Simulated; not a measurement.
`C=C(O)B[SiH3]` and `C=C(O)[SiH2]O` differ in one atom or group.

PBE0-D4/def2-TZVP geometries, multiplicity 1. Each molecule was computed in one conformer, which needn't be the lowest.

```csv
property,`C=C(O)B[SiH3]`
HOMO–LUMO gap (ωB97M-V/def2-TZVPP) / eV,8.80
size of the dipole moment (ωB97M-V/def2-TZVPP) / D,0.55
LUMO energy (ωB97M-V/def2-TZVPP) / eV,-0.65
HOMO energy (B3LYP/def2-TZVPP) / eV,-7.04
LUMO energy (B3LYP/def2-TZVPP) / eV,-2.78
LUMO energy (PBE0/def2-TZVPP) / eV,-2.61
```

**Question.** What does the change do to each property? (Best estimate.)

**Answer.** The program gave:
| property | `C=C(O)[SiH2]O` | shift |
| --- | --- | --- |
| HOMO–LUMO gap (ωB97M-V/def2-TZVPP) / eV | 11.01 | 2.21 |
| size of the dipole moment (ωB97M-V/def2-TZVPP) / D | 2.02 | 1.47 |
| LUMO energy (ωB97M-V/def2-TZVPP) / eV | 1.70 | 2.35 |
| HOMO energy (B3LYP/def2-TZVPP) / eV | -6.84 | 0.20 |
| LUMO energy (B3LYP/def2-TZVPP) / eV | -0.43 | 2.35 |
| LUMO energy (PBE0/def2-TZVPP) / eV | -0.20 | 2.41 |

With PBE0 the HOMO rises by 0.20 eV and the LUMO rises by 2.41 eV, so the gap widens by about 2.21 eV. PBE moves the HOMO by 0.29 eV and ωB97M-V by 0.13 eV. Dipoles are sizes alone; their direction can turn.

B3LYP here is the variant with VWN-RPA as its local correlation; programs differ in this.

Positive LUMOs are unbound, so they and the gaps depend on the basis.

Wall times of runs on species here (11 to 12 atoms): PBE0-D4/def2-TZVPP single point (2 runs), 2.1 to 2.8 s each; B97M-V/def2-TZVPP single point, 7 s; wB97M-V/def2-TZVPP single point (2 runs), 8.5 to 11 s each; PBE0-D4/def2-TZVP relaxation (2 runs), 64 to 91 s each; PBE0-D4/def2-TZVP vibrational analysis, 1.8 min. They ran on 4 threads of Arm Neoverse V1 or Arm Neoverse V2. The hosts were shared with other jobs. The program was a development build.
